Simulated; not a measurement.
Consider the formal exchange of groups at the Si–O bond: `OC(F)(Cl)O[SiH3]` + `[CH3][GeH]([F])[Cl]` → `[CH3][Ge]([F])([SiH3])[Cl]` + `OC(O)(F)Cl`.

Program: an electronic-structure code. Geometries: PBE0-D4/def2-TZVP. ΔE: electronic, gas phase. CCSD(T)/CBS is the MP2 limit (def2-TZVPP, def2-QZVPP) plus CCSD(T) − MP2 in def2-TZVPP, frozen cores. Functionals use def2-TZVPP. For Ge outer-core shells are correlated without core-valence functions, which leaves a few kJ/mol of doubt a bond. Scalar relativity is left out up to krypton. One conformer a species, not always the lowest.

```tsv
level	ΔE (kcal/mol)
PBE0	11.8
CCSD/def2-TZVPP	16.3
```

**Question.** What does CCSD(T)/CBS give? (Estimate.)

**Answer.** Computed: +15.5 kcal/mol. The listed levels differ from it by -3.7, 0.8 kcal/mol.

Largest T1 diagnostic among the species: 0.012.

In def2-TZVPP, CCSD(T) changes the Hartree–Fock value by −4.5 kcal/mol (the triples alone add −0.6 kcal/mol) and MP2 changes it by −3.3 kcal/mol. Leaving LDA and LC-ωPBE aside and taking each functional with its dispersion term where it has one, the values, not all of them listed here, spread over 6.9 kcal/mol, from PBE-D4 to BHLYP-D4. LDA lies +1.5 kcal/mol from PBE without D4.

CCSD(T)/CBS has its own doubt, a few kJ/mol and more with outer-core shells, so smaller differences from it don't rank the levels.

Wall-clock times of runs on species here: CCSD(T)/def2-TZVPP single point (4 runs), 3.7 s to 1.9 min each. They ran on 2 to 4 threads of various AMD EPYC and Arm Neoverse processors (where recorded), plus one NVIDIA H100 GPU for one of the runs. Some shared hosts and GPUs; development build.
